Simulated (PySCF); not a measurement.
Stepwise substitution at one centre (Ge Cl-OCH3). Gas-phase values, no solvent. One relaxed conformer stands for each flexible species; it need not be the lowest. Strings in code marks are SMILES.

Method: B3LYP-D3(BJ)/def2-TZVP // PBE0-D3(BJ)/def2-SVP (PySCF 2.14.0). All candidates: neutral, multiplicity 1. B3LYP has the VWN-RPA correlation part, as in Gaussian. Delta-SCF ions had no search for a lower state. Excitations are Tamm–Dancoff values on a coarser integration grid. The basis has no diffuse functions, so Rydberg states are missing or too high.

The HOMO–LUMO gap comes out as 6.62 eV and the vertical ionisation energy (Delta-SCF) is 10.84 eV. The T1 excitation (TDA) is 5.24 eV.

Which member has these values?
A. `C[O][Ge]([Cl])([O]C)[O]C`
B. `C[O][Ge]([Cl])([Cl])[Cl]`
C. `C[O][Ge]([Cl])([Cl])[O]C` (C–O–Ge–Cl torsion 58°, Cl–Ge–O–C torsion 58°)

B, `C[O][Ge]([Cl])([Cl])[Cl]`. The others give `C[O][Ge]([Cl])([Cl])[O]C` (C–O–Ge–Cl torsion 58°, Cl–Ge–O–C torsion 58°): 7.04 eV, 10.37 eV, 5.59 eV; `C[O][Ge]([Cl])([O]C)[O]C`: 7.54 eV, 10.07 eV, 6.02 eV
